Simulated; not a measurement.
Reactions of `OB[SiH]1C[SiH2]1`.

Gas-phase electronic energies from the program, PBE0-D4/def2-TZVP geometries. CCSD(T)/CBS adds triple-zeta CCSD(T) − MP2 to the extrapolated MP2 energy (def2 sets, frozen cores). This one scheme is used for every species. def2 core potentials past Kr. For Sb outer-core shells are correlated without core-valence functions, which leaves a few kJ/mol of doubt a bond. Each species was taken in one conformer, which may not be the lowest. Close contacts that the SMILES don't draw, and that count in the energies: H···Al 1.99 Å in `[AlH2][SiH2][SiH]1C[SiH2]1`.

```csv
reaction,CCSD/CBS(def2) (kcal/mol),HF/CBS(def2) (kcal/mol),CCSD(T)/CBS(def2) (kcal/mol)
`OB[SiH]1C[SiH2]1` + HCl → `OBCl` + `C1[SiH2][SiH2]1`,-25.2,-29.6,-24.7
`OB[SiH]1C[SiH2]1` + `BCBC` → `CB[SiH]1C[SiH2]1` + `BCBO`,-7.3,3.4,-9.5
`OB[SiH]1C[SiH2]1` + `[SiH3]N[SiH3]` → `OBN([SiH3])[SiH3]` + `C1[SiH2][SiH2]1`,-29.0,-31.1,-28.6
`OB[SiH]1C[SiH2]1` + `NCS[SiH3]` → `OBCS[SiH3]` + `N[SiH]1C[SiH2]1`,-32.4,-35.0,-31.5
`OB[SiH]1C[SiH2]1` + `C[Si]N` → `CB[SiH]1C[SiH2]1` + `N[Si]O`,-7.2,2.6,-9.0
`OB[SiH]1C[SiH2]1` + `N[SiH2][AlH2]` → `[AlH2][SiH2][SiH]1C[SiH2]1` + `NBO`,-30.0,-23.4,-31.4
`OB[SiH]1C[SiH2]1` + `NBCl` → `ClB[SiH]1C[SiH2]1` + `NBO`,2.5,4.0,2.1
`OB[SiH]1C[SiH2]1` + `NB(O)F` → `OBB(O)F` + `N[SiH]1C[SiH2]1`,17.4,17.0,17.8
`OB[SiH]1C[SiH2]1` + CH₃OH → `COBO` + `C1[SiH2][SiH2]1`,-36.0,-41.3,-35.1
`OB[SiH]1C[SiH2]1` + stibine → `O[BH][SbH2]` + `C1[SiH2][SiH2]1`,-2.9,-3.1,-2.6
```

Largest T1 diagnostic: 0.015, for `ClB[SiH]1C[SiH2]1`.

Wall-clock times of runs on species here (2 to 14 atoms): PBE0-D4/def2-TZVP relaxation (25 runs), 0.65 to 87 s each; PBE0-D4/def2-TZVP vibrational analysis (20 runs), 1.5 s to 5.4 min each. They ran on 2 to 4 threads of various AMD EPYC, Arm Neoverse and Intel Xeon processors (where recorded). Some hosts were shared, and the program was a development build.
